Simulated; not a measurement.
A set of 12 reactions (ligand exchange), with CCSD(T)/CBS values in kJ/mol:

```
                                                                           reaction      ΔE
                                 `[CH3][InH][CH2]F` + HCl → `[CH3][InH][Cl]` + `CF`  -177.8
  `O[SiH2]C[Si](O)(O)O` + `N[SiH2][AlH2]` → `O[SiH2]N[SiH2][AlH2]` + `C[Si](O)(O)O`   -53.0
                    `B[SiH]([GeH3])C=O` + `OC[TeH]` → `OC[Te][GeH3]` + `B[SiH2]C=O`   -33.9
`[SiH3][SiH2][SiH2][SiH2][GeH3]` + `CBO` → `CBO[SiH2][SiH3]` + `[SiH3][SiH2][GeH3]`   -52.8
                                       `C[SiH2]B(O)O` + HCl → `C[SiH2]B(O)Cl` + H₂O    28.4
                        `BC[SiH2]F` + `O[Si](O)(O)O` → `O[Si](O)(O)O[SiH2]F` + `BC`  -108.6
         `[OH][GaH][CH2][SiH3]` + `[NH2][InH2]` → `[OH][GaH][NH][InH2]` + `C[SiH3]`   -56.5
                 `[OH][Hf]([OH])([F])[Cl]` + HCl → `[OH][Hf]([OH])([Cl])[Cl]` + H–F     9.3
                          `N[Si](O)(Cl)[SbH2]` + HCl → `[Cl][SbH2]` + `N[SiH](O)Cl`   -28.4
                          `[Cl][SnH2][GeH3]` + `N=C=O` → `O=C=[N][SnH2][Cl]` + GeH₄    -0.6
                                               `CSB(Cl)Cl` + H–F → `CSB(F)Cl` + HCl   -43.8
                          `[CH3][Sc]([OH])[OH]` + NH₃ → `[NH2][Sc]([OH])[OH]` + CH₄  -124.3
```

Computed with an electronic-structure code on PBE0-D4/def2-TZVP structures; ΔE is electronic, products minus reactants. CBS: MP2 limit from def2 TZ/QZ plus the TZ coupled-cluster correction, frozen cores. This one scheme is used for every species. DFT in def2-TZVPP. B3LYP here is the variant with VWN-RPA as its local correlation; programs differ in this. def2 core potentials past Kr. For Ga, Ge, Hf, In, Sb, Sc, Sn, Te outer-core shells are correlated without core-valence functions, which leaves a few kJ/mol of doubt a bond. Scalar relativity is left out up to krypton. Each species was taken in one conformer, which may not be the lowest.

Question: Give the mean, mean absolute and largest difference (level minus CCSD(T)/CBS, kJ/mol) for: r2SCAN-D4, ωB97X-V, ωB97M-V, B2PLYP, PBE, r2SCAN, PBE0, B3LYP, HF/def2-TZVPP, MP2/def2-TZVPP, SCS-MP2/def2-TZVPP, CCSD/def2-TZVPP, HF/def2-QZVPP, HF/CBS(def2). (Best estimate.)

Answer: the program gave:
```json
{"level": "r2SCAN-D4", "mean": "1.4", "mean absolute": "4.8", "largest": "8.4"}
{"level": "ωB97X-V", "mean": "-0.1", "mean absolute": "4.0", "largest": "11.4"}
{"level": "ωB97M-V", "mean": "0.8", "mean absolute": "3.9", "largest": "-8.9"}
{"level": "B2PLYP", "mean": "-3.3", "mean absolute": "5.7", "largest": "-10.6"}
{"level": "PBE", "mean": "7.0", "mean absolute": "8.5", "largest": "17.5"}
{"level": "r2SCAN", "mean": "1.0", "mean absolute": "5.0", "largest": "-9.3"}
{"level": "PBE0", "mean": "3.9", "mean absolute": "5.3", "largest": "11.7"}
{"level": "B3LYP", "mean": "-2.9", "mean absolute": "7.7", "largest": "-17.3"}
{"level": "HF/def2-TZVPP", "mean": "-16.2", "mean absolute": "18.7", "largest": "-35.8"}
{"level": "MP2/def2-TZVPP", "mean": "-1.4", "mean absolute": "3.3", "largest": "-6.6"}
{"level": "SCS-MP2/def2-TZVPP", "mean": "-4.4", "mean absolute": "5.4", "largest": "-11.3"}
{"level": "CCSD/def2-TZVPP", "mean": "-1.5", "mean absolute": "4.1", "largest": "-10.4"}
{"level": "HF/def2-QZVPP", "mean": "-17.1", "mean absolute": "19.8", "largest": "-38.4"}
{"level": "HF/CBS(def2)", "mean": "-17.2", "mean absolute": "20.0", "largest": "-38.8"}
```

The largest T1 diagnostic in the set is 0.018, for `N=C=O` (customary mark 0.02).

CCSD(T)/CBS is a level of theory with its own doubt, and the functionals carry their triple-zeta basis error, so these figures describe this set and don't rank the functionals.

Wall-clock times of runs on species here (2 to 17 atoms): PBE0-D4/def2-TZVPP single point (43 runs), 0.15 to 20 s each on 2 to 4 threads, plus one NVIDIA H100 GPU for 3 of the runs; B97M-V/def2-TZVPP single point (35 runs), 0.45 to 16 s each on 2 to 4 threads, plus one NVIDIA H100 GPU for 2 of the runs; wB97M-V/def2-TZVPP single point (43 runs), 0.55 to 20 s each on 2 to 4 threads, plus one NVIDIA H100 GPU for 3 of the runs; CCSD(T)/def2-QZVPP single point (11 runs), 0.75 to 34 s each on 2 threads, plus one NVIDIA H100 GPU for 2 of the runs; PBE0-D4/def2-TZVP relaxation (43 runs), 0.65 s to 3.9 min each on 2 to 4 threads, plus one NVIDIA H100 GPU for 3 of the runs; PBE0-D4/def2-TZVP vibrational analysis (33 runs), 0.8 s to 4.1 min each on 2 to 4 threads. They ran on various AMD EPYC and Arm Neoverse processors (where recorded). Some hosts and some GPUs were shared with other jobs. The program was a development build.
